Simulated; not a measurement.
A set of 12 reactions (redistribution), with CCSD(T)/CBS values in kJ/mol:

```json
{"reaction": "`ClB[SeH]` + `OCC[SiH2]S` → `S[SiH2]C[SeH]` + `OCBCl`", "ΔE": "89.6"}
{"reaction": "`N#[C][SnH]([F])[F]` + `C[SiH2]N[SiH3]` → `N#[C][SnH2][F]` + `C[SiH2]N[SiH2]F`", "ΔE": "-109.7"}
{"reaction": "`[GeH3][SiH2][GeH2][GeH3]` + `[SiH3][GeH2][SiH2][GeH2][SiH2][GeH3]` → `[SiH3][GeH2][SiH2][GeH2][GeH3]` + `[GeH3][SiH2][GeH2][SiH2][GeH3]`", "ΔE": "-0.2"}
{"reaction": "`Cl[SiH2][SbH2]` + `C=N[SiH2][SiH2]O` → `C=N[SiH2][SbH2]` + `O[SiH2][SiH2]Cl`", "ΔE": "-6.3"}
{"reaction": "`[BH2][AlH][BH]O` + `CB(C)F` → `[CH3][AlH][BH]O` + `BB(C)F`", "ΔE": "15.2"}
{"reaction": "`C[CH2][Ge][O]C` + `ClB1C[SiH2]1` → `C[CH2][Ge][Cl]` + `COB1C[SiH2]1`", "ΔE": "-83.1"}
{"reaction": "`C[CH2][Ge][O]C` + `[F][Al]([F])[F]` → `C[O][Ge][F]` + `C[CH2][Al]([F])[F]`", "ΔE": "31.0"}
{"reaction": "`CB/N=[CH]\\[GaH2]` + `F[SiH2][AlH2]` → `C[BH][AlH2]` + `F[SiH2]/N=[CH]/[GaH2]`", "ΔE": "37.9"}
{"reaction": "`[F][Sb]([Cl])[Cl]` + `[F][In]([F])[SiH3]` → `[F][Sb]([SiH3])[Cl]` + `[F][In]([F])[Cl]`", "ΔE": "31.8"}
{"reaction": "`N[Si](O)(O)[TeH]` + `N[SiH](O)[SbH2]` → `N[SiH](O)[Si](N)(O)O` + `[SbH2][TeH]`", "ΔE": "26.2"}
{"reaction": "`[NH2][In]([SH])[Br]` + `[SbH3]` → `[NH2][InH][Br]` + `[SH][SbH2]`", "ΔE": "41.8"}
{"reaction": "`[SiH3]N[CH2][GeH3]` + `C[SiH](O)[GaH2]` → `O[SiH]([SiH3])[GaH2]` + `CN[CH2][GeH3]`", "ΔE": "110.6"}
```

Program: an electronic-structure code. Geometries: PBE0-D4/def2-TZVP. ΔE: electronic, gas phase. CCSD(T)/CBS is the MP2 limit (def2-TZVPP, def2-QZVPP) plus CCSD(T) − MP2 in def2-TZVPP, frozen cores. This one scheme is used for every species. Double bonds are as drawn, so ΔE can hold a change between cis and trans. DFT in def2-TZVPP. B3LYP here is the variant with VWN-RPA as its local correlation; programs differ in this. def2 core potentials past Kr. For Br, Ga, Ge, In, Sb, Se, Sn, Te outer-core shells are correlated without core-valence functions, which leaves a few kJ/mol of doubt a bond. Scalar relativity is left out up to krypton. Each species was taken in one conformer, which may not be the lowest. Close contacts that the SMILES don't draw, and that count in the energies: H···Ga 2.00 Å in `CB/N=[CH]\[GaH2]`; Ga···N 2.25 Å in `F[SiH2]/N=[CH]/[GaH2]`.

(1) Give the mean, mean absolute and largest difference (level minus CCSD(T)/CBS, kJ/mol) for: PBE-D4, r2SCAN-D4, ωB97X-V, ωB97M-V, PBE, B3LYP, HF/def2-TZVPP, MP2/def2-TZVPP, SCS-MP2/def2-TZVPP, CCSD/def2-TZVPP, CCSD(T)/def2-TZVPP, HF/def2-QZVPP, MP2/def2-QZVPP, CCSD/CBS(def2). (Estimate.)

The largest T1 diagnostic in the set is 0.016, for `[F][In]([F])[SiH3]` (customary mark 0.02).

CCSD(T)/CBS is a level of theory with its own doubt, and the functionals carry their triple-zeta basis error, so these figures describe this set and don't rank the functionals.

## Answers

(1) Computed: 
| level | mean | mean absolute | largest |
| --- | --- | --- | --- |
| PBE-D4 | -1.7 | 7.9 | -22.7 |
| r2SCAN-D4 | -0.3 | 3.4 | -14.2 |
| ωB97X-V | -2.5 | 3.6 | -19.0 |
| ωB97M-V | -2.0 | 3.8 | -19.1 |
| PBE | -2.1 | 8.6 | -25.5 |
| B3LYP | -3.2 | 6.1 | -22.2 |
| HF/def2-TZVPP | -4.8 | 7.5 | -21.3 |
| MP2/def2-TZVPP | 2.4 | 4.2 | 9.7 |
| SCS-MP2/def2-TZVPP | 0.8 | 2.8 | 8.4 |
| CCSD/def2-TZVPP | -0.4 | 2.2 | -7.1 |
| CCSD(T)/def2-TZVPP | 0.2 | 2.2 | 6.2 |
| HF/def2-QZVPP | -4.7 | 7.2 | -21.3 |
| MP2/def2-QZVPP | 2.3 | 3.9 | 11.0 |
| CCSD/CBS(def2) | -0.7 | 1.3 | -4.2 |

Wall times of runs on species here (4 to 20 atoms): PBE-D4/def2-TZVPP single point (47 runs), 0.35 to 12 s each on 2 to 6 threads, plus one NVIDIA H100 GPU for 6 of the runs; r2SCAN-D4/def2-TZVPP single point (47 runs), 0.55 to 12 s each on 2 to 6 threads, plus one NVIDIA H100 GPU for 6 of the runs; wB97X-V/def2-TZVPP single point (47 runs), 0.75 to 19 s each on 2 to 6 threads, plus one NVIDIA H100 GPU for 6 of the runs; wB97M-V/def2-TZVPP single point (47 runs), 0.95 to 26 s each on 2 to 6 threads, plus one NVIDIA H100 GPU for 6 of the runs; PBE0-D4/def2-TZVP relaxation (47 runs), 1.9 s to 4.4 min each on 2 to 6 threads, plus one NVIDIA H100 GPU for 6 of the runs; PBE0-D4/def2-TZVP vibrational analysis (35 runs), 3.5 s to 5.2 min each on 2 to 4 threads, plus one NVIDIA H100 GPU for 2 of the runs. They ran on various AMD EPYC, Arm Neoverse and Intel Xeon processors (where recorded). Some hosts and some GPUs were shared with other jobs. The program was a development build.
